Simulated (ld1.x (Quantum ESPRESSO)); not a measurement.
**Logarithmic derivatives: Md (Z = 101), RRKJ**

- Element: Md
- Generator: ld1.x (Quantum ESPRESSO) 7.5
- Type: norm-conserving RRKJ (Kleinman–Bylander form)
- Functional: PBE
- Relativity: scalar-relativistic
- Frozen core: [Xe] 4f14 5d10 5f12
- Valence charge: 11
- Reference configuration: 6s2 6p6 6d1 7s2 7p0
- Partial waves: 6p (bound): rc 2.05 bohr; 6d (bound): rc 3.55 bohr; 6s (bound): rc 1.75 bohr
- Local potential: the s channel
- Core correction: a·sin(br)/r model core inside 0.90 bohr
- rho0: 0.005

Occupied shells without a wave of their own: 7s. They enter only through the test configuration that unscreens the potential, and ld1.x also counts them in the model core charge.

The phase is arctan(r·u′/u) with u = r·R(r), unwrapped; energies in Ry, scanned from -7 to 5 Ry. A pole is an energy at which the radial function vanishes at the test radius. The pseudo phase is shifted by a multiple of π to meet the all-electron one at the reference energy, and phase errors are pseudo minus all-electron; the curves can meet again beyond the range given. Levels narrower than the energy grid can be missing from the lists of poles.

Problem. For each channel, where are the poles, and over which energies does the pseudopotential scatter like the atom?

Solution.

```json
{"channel": "s", "radius (bohr)": "3.87", "reference energy (Ry)": "-4.89", "poles, all-electron": "0.28, 4.23", "poles, pseudo": "0.07, 3.27", "unbroken range about the reference energy with phases within 0.05 rad": "below -0.8", "phase error 1 Ry above the reference energy (rad)": "-0.000"}
{"channel": "p", "radius (bohr)": "3.87", "reference energy (Ry)": "-2.11", "poles, all-electron": "-2.10, 1.37", "poles, pseudo": "-2.10, 1.29", "unbroken range about the reference energy with phases within 0.05 rad": "below 0.0", "phase error 1 Ry above the reference energy (rad)": "-0.000"}
{"channel": "d", "radius (bohr)": "3.87", "reference energy (Ry)": "-0.11", "poles, all-electron": "0.18, 3.10", "poles, pseudo": "0.19, 3.32", "unbroken range about the reference energy with phases within 0.05 rad": "below 1.1", "phase error 1 Ry above the reference energy (rad)": "+0.020"}
```

The potential misses its own reference levels by up to 0.8 eV. ld1.x takes every shell without a wave as core, so the model core holds the 7s electrons as well and exchange and correlation see them twice. This cancels in the reference configuration, but the file is broken for other ones, and its errors say nothing about a proper core correction.

Phases in the p channel:

| E (Ry) | all-electron | pseudo |
| --- | --- | --- |
| -7.00 | 1.470 | 1.470 |
| -6.74 | 1.468 | 1.468 |
| -6.48 | 1.466 | 1.466 |
| -6.22 | 1.464 | 1.464 |
| -5.96 | 1.462 | 1.462 |
| -5.70 | 1.459 | 1.459 |
| -5.44 | 1.456 | 1.456 |
| -5.18 | 1.453 | 1.453 |
| -4.92 | 1.450 | 1.450 |
| -4.66 | 1.446 | 1.446 |
| -4.40 | 1.442 | 1.442 |
| -4.14 | 1.437 | 1.437 |
| -3.88 | 1.432 | 1.432 |
| -3.62 | 1.427 | 1.427 |
| -3.36 | 1.420 | 1.420 |
| -3.10 | 1.413 | 1.413 |
| -2.84 | 1.403 | 1.403 |
| -2.58 | 1.391 | 1.391 |
| -2.32 | 1.368 | 1.368 |
| -2.06 | -1.695 | -1.695 |
| -1.80 | -1.767 | -1.767 |
| -1.54 | -1.793 | -1.793 |
| -1.28 | -1.822 | -1.822 |
| -1.02 | -1.861 | -1.861 |
| -0.76 | -1.919 | -1.921 |
| -0.50 | -2.021 | -2.025 |
| -0.24 | -2.242 | -2.255 |
| 0.02 | -2.890 | -2.947 |
| 0.28 | -3.963 | -4.016 |
| 0.54 | -4.394 | -4.419 |
| 0.80 | -4.559 | -4.576 |
| 1.06 | -4.646 | -4.661 |
| 1.32 | -4.704 | -4.718 |
| 1.58 | -4.749 | -4.765 |
| 1.84 | -4.790 | -4.811 |
| 2.10 | -4.833 | -4.864 |
| 2.36 | -4.886 | -4.937 |
| 2.62 | -4.963 | -5.067 |
| 2.88 | -5.105 | -5.407 |
| 3.14 | -5.476 | -6.553 |
| 3.40 | -6.588 | -7.361 |
| 3.66 | -7.337 | -7.590 |
| 3.92 | -7.566 | -7.689 |
| 4.18 | -7.668 | -7.745 |
| 4.44 | -7.726 | -7.783 |
| 4.70 | -7.764 | -7.811 |
| 4.96 | -7.792 | -7.835 |

The calculation behind this took 4.4 s (wall time) on one thread (processor not recorded).
